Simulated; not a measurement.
Stretching the In1–H2 bond in H6InN (SMILES N.[InH3]) (multiplicity 1 held, fragments rigid). Energies count from the point at 1.741 Å.
Geometry at that point (charge 0, multiplicity 1):
```xyz
8

In    -0.320    -0.050     0.236
H      0.540    -0.803     1.550
H     -0.724     1.640     0.353
H     -1.211    -1.054    -0.872
N      1.619     0.251    -1.196
H      1.356     0.696    -2.069
H      2.048    -0.642    -1.414
H      2.315     0.833    -0.743
```

Signs of static correlation in def2-SVP, with CASSCF(2,2), from runs.

```json
[
 {"R (Å)": "1.393", "T1 of restricted CCSD": "0.008", "⟨S²⟩ of UHF": "0.000", "largest double amplitude of restricted CCSD": "0.036", "weight of the CASSCF reference in MRCISD": "0.911", "CASSCF natural occupations": "1.98 0.02"},
 {"R (Å)": "1.567", "T1 of restricted CCSD": "0.009", "⟨S²⟩ of UHF": "0.000", "largest double amplitude of restricted CCSD": "0.035", "weight of the CASSCF reference in MRCISD": "0.911", "CASSCF natural occupations": "1.98 0.02"},
 {"R (Å)": "1.741", "T1 of restricted CCSD": "0.009", "⟨S²⟩ of UHF": "0.000", "largest double amplitude of restricted CCSD": "0.038", "weight of the CASSCF reference in MRCISD": "0.911", "CASSCF natural occupations": "1.97 0.03"},
 {"R (Å)": "1.915", "T1 of restricted CCSD": "0.009", "⟨S²⟩ of UHF": "0.000", "largest double amplitude of restricted CCSD": "0.043", "weight of the CASSCF reference in MRCISD": "0.912", "CASSCF natural occupations": "1.96 0.04"},
 {"R (Å)": "2.090", "T1 of restricted CCSD": "0.010", "⟨S²⟩ of UHF": "0.000", "largest double amplitude of restricted CCSD": "0.074", "weight of the CASSCF reference in MRCISD": "0.912", "CASSCF natural occupations": "1.95 0.05"},
 {"R (Å)": "2.351", "T1 of restricted CCSD": "0.012", "⟨S²⟩ of UHF": "0.000", "largest double amplitude of restricted CCSD": "0.121", "weight of the CASSCF reference in MRCISD": "0.912", "CASSCF natural occupations": "1.92 0.08"},
 {"R (Å)": "2.612", "T1 of restricted CCSD": "0.017", "⟨S²⟩ of UHF": "0.272", "largest double amplitude of restricted CCSD": "0.133", "weight of the CASSCF reference in MRCISD": "0.912", "CASSCF natural occupations": "1.88 0.12"},
 {"R (Å)": "3.047", "T1 of restricted CCSD": "(withheld)", "⟨S²⟩ of UHF": "0.718", "largest double amplitude of restricted CCSD": "0.268", "weight of the CASSCF reference in MRCISD": "0.912", "CASSCF natural occupations": "1.77 0.23"},
 {"R (Å)": "3.483", "T1 of restricted CCSD": "0.049", "⟨S²⟩ of UHF": "0.895", "largest double amplitude of restricted CCSD": "0.419", "weight of the CASSCF reference in MRCISD": "0.912", "CASSCF natural occupations": "1.61 0.39"},
 {"R (Å)": "4.005", "T1 of restricted CCSD": "(withheld)", "⟨S²⟩ of UHF": "0.970", "largest double amplitude of restricted CCSD": "0.626", "weight of the CASSCF reference in MRCISD": "0.912", "CASSCF natural occupations": "1.39 0.61"},
 {"R (Å)": "4.702", "T1 of restricted CCSD": "0.110", "⟨S²⟩ of UHF": "0.997", "largest double amplitude of restricted CCSD": "0.885", "weight of the CASSCF reference in MRCISD": "0.912", "CASSCF natural occupations": "1.18 0.82"},
 {"R (Å)": "5.572", "T1 of restricted CCSD": "0.128", "⟨S²⟩ of UHF": "1.002", "largest double amplitude of restricted CCSD": "1.070", "weight of the CASSCF reference in MRCISD": "0.912", "CASSCF natural occupations": "1.06 0.94"}
]
```

Q: Fill in the missing entries.

A: 
- 3.047, T1 of restricted CCSD: 0.029
- 4.005, T1 of restricted CCSD: 0.079

Doubts at one or more of the structures used: a restricted determinant that unrestricted orbitals would lower (R-CCSD(T)/def2-SVP); other coupled-cluster roots lie near (R-CCSD(T)/def2-SVP); T1 above 0.05 (R-CCSD(T)/def2-SVP, U-CCSD(T)/def2-SVP); a spin-contaminated determinant (U-CCSD(T)/def2-SVP).
